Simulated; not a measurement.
Isomers of C$_{2}$H$_{5}$NSi, relaxed with PBE0-D4/def2-TZVP; electronic energies, one conformer each and not always the lowest. Functionals use def2-TZVPP; CBS adds triple-zeta CCSD(T) − MP2 to the MP2 limit of def2-TZVPP and def2-QZVPP.

Question: Order them by energy at frozen-core CCSD(T)/CBS, lowest first. (Best estimate.)
A. `N=C=C[SiH3]`
B. `N=C1C[SiH2]1`
C. `C#CN[SiH3]`
D. `C1=C[SiH2]N1`
E. `[SiH3]C1=CN1`
F. `NC#C[SiH3]`
G. `N#CC[SiH3]`

Answer: G (0.0 kJ/mol), D (38.1 kJ/mol), A (87.4 kJ/mol), C (116.4 kJ/mol), F (122.5 kJ/mol), B (178.0 kJ/mol), E (299.2 kJ/mol).

Question: How do B3LYP, r2SCAN-D4, MP2/CBS(def2), HF/CBS(def2) place them (kJ/mol, against `N#CC[SiH3]`)? (Best estimate.)

Answer: The calculation gave: 
```json
{"isomer": "`[SiH3]C1=CN1`", "B3LYP": "301.7", "r2SCAN-D4": "292.1", "MP2/CBS(def2)": "304.0", "HF/CBS(def2)": "340.7"}
{"isomer": "`NC#C[SiH3]`", "B3LYP": "112.4", "r2SCAN-D4": "112.8", "MP2/CBS(def2)": "120.9", "HF/CBS(def2)": "128.6"}
{"isomer": "`N=C=C[SiH3]`", "B3LYP": "67.5", "r2SCAN-D4": "59.8", "MP2/CBS(def2)": "93.0", "HF/CBS(def2)": "95.9"}
{"isomer": "`N=C1C[SiH2]1`", "B3LYP": "173.8", "r2SCAN-D4": "157.7", "MP2/CBS(def2)": "186.2", "HF/CBS(def2)": "221.0"}
{"isomer": "`C#CN[SiH3]`", "B3LYP": "110.8", "r2SCAN-D4": "115.3", "MP2/CBS(def2)": "114.4", "HF/CBS(def2)": "118.7"}
{"isomer": "`C1=C[SiH2]N1`", "B3LYP": "46.7", "r2SCAN-D4": "27.6", "MP2/CBS(def2)": "36.5", "HF/CBS(def2)": "68.3"}
```

B3LYP here is the variant with VWN-RPA as its local correlation; programs differ in this.

Wall-clock times of runs on species here (9 atoms): PBE0-D4/def2-TZVPP single point (7 runs), 2.4 to 5.5 s each; MP2/def2-QZVPP single point (7 runs), 15 to 36 s each; PBE0-D4/def2-TZVP relaxation (7 runs), 18 to 43 s each; PBE0-D4/def2-TZVP vibrational analysis (7 runs), 92 s to 3.4 min each. They ran on 2 threads of various AMD EPYC and Arm Neoverse processors. The hosts were shared with other jobs. The program was a development build.
